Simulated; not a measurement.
Species: Lr XCIV. Configuration: [Ne].

All-electron calculation, scalar-relativistic Kohn-Sham, BLYP, spin-polarised, spherical densities, finite nucleus; Fermi nuclear charge, rms radius 5.95 fm (estimated from 0.836 A^(1/3) + 0.57 fm). Program: a radial shooting solver on a logarithmic mesh with Libxc functionals.

Energy parts (eV):
| part | energy |
|---|---|
| total | -643798.88 |
| kinetic | 868016.33 |
| electron-nucleus | -1539736.99 |
| Hartree | 33859.37 |
| exchange-correlation | -5937.59 |

Orbitals (lengths in bohr, moments of r in powers of bohr; <r^-3> diverges for s and p1/2; r(90%) holds 90 % of the orbital's charge):
orbital,occ.,eigenvalue (eV),<r^-3>,<r^4>,r(90%)
1s,2,-164295.6,-,1.039e-07,0.0214
2s,2,-40059.51,-,0.00001266,0.0743
2p,6,-33821.27,80740,0.00001282,0.0745

The highest occupied level is 2p at -33821 eV. Summed over all electrons, <r^2> = 0.02098 bohr^2, which gives a Langevin (diamagnetic) susceptibility term of -0.0166 x 10^-6 cm^3/mol. The density falls to 0.001 e/bohr^3 at r = 0.23 bohr. The electron density at the nucleus is 1.71e+07 e/bohr^3 (large components only). For comparison, the ionisation energy in NIST's Atomic Spectra Database is 32400 eV (theoretical). In exact Kohn-Sham theory the highest level is minus the ionisation energy, but local and semilocal functionals leave it too shallow, through self-interaction and a potential that decays too fast; potentials with the right tail come closer.

Beside tabulated values, note that scalar-relativistic runs lack spin-orbit coupling.

The run behind this took 0.08 s on one thread (processor not recorded).
